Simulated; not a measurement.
One change: `BN=CO` becomes `O/C=[N]/[GaH2]`.

PBE0-D4/def2-TZVP geometries, multiplicity 1. Each molecule was computed in one conformer, which needn't be the lowest.

Scalar relativity is left out up to krypton.

```
                                                                                  property  `BN=CO`
                                                     HOMO energy (ωB97M-V/def2-TZVPP) / eV   -10.05
                                                     HOMO–LUMO gap (B3LYP/def2-TZVPP) / eV     7.23
ideal-gas entropy at 298 K and 1 bar (rigid rotor, harmonic PBE0-D4/def2-TZVP) / J/(mol·K)      287
                                                      HOMO–LUMO gap (PBE0/def2-TZVPP) / eV     7.66
                                                        LUMO energy (PBE0/def2-TZVPP) / eV    -0.16
                                                       LUMO energy (B3LYP/def2-TZVPP) / eV    -0.41
```

Q: What does the change do to each property? (Estimate.)

A: Computed: 
```json
{"property": "HOMO energy (ωB97M-V/def2-TZVPP) / eV", "`O/C=[N]/[GaH2]`": "-9.56", "shift": "0.49"}
{"property": "HOMO–LUMO gap (B3LYP/def2-TZVPP) / eV", "`O/C=[N]/[GaH2]`": "5.60", "shift": "-1.63"}
{"property": "ideal-gas entropy at 298 K and 1 bar (rigid rotor, harmonic PBE0-D4/def2-TZVP) / J/(mol·K)", "`O/C=[N]/[GaH2]`": "323", "shift": "36"}
{"property": "HOMO–LUMO gap (PBE0/def2-TZVPP) / eV", "`O/C=[N]/[GaH2]`": "6.08", "shift": "-1.58"}
{"property": "LUMO energy (PBE0/def2-TZVPP) / eV", "`O/C=[N]/[GaH2]`": "-1.18", "shift": "-1.02"}
{"property": "LUMO energy (B3LYP/def2-TZVPP) / eV", "`O/C=[N]/[GaH2]`": "-1.47", "shift": "-1.06"}
```

With PBE0 the HOMO rises by 0.55 eV and the LUMO falls by 1.02 eV, so the gap narrows by about 1.57 eV. PBE moves the HOMO by 0.53 eV and ωB97M-V by 0.49 eV.

B3LYP here is the variant with VWN-RPA as its local correlation; programs differ in this.

Positive LUMOs are unbound, so they and the gaps depend on the basis.

Wall-clock times of runs on species here (8 atoms): PBE0-D4/def2-TZVPP single point (2 runs), 1.4 to 3.5 s each; B97M-V/def2-TZVPP single point (2 runs), 3.6 to 11 s each; wB97M-V/def2-TZVPP single point (2 runs), 4.6 to 14 s each; PBE0-D4/def2-TZVP relaxation (2 runs), 36 to 40 s each; PBE0-D4/def2-TZVP vibrational analysis (2 runs), 52 s to 2 min each. They ran on 2 threads of AMD EPYC 9R45 or Arm Neoverse N1. The hosts were shared, and the program was a development build.
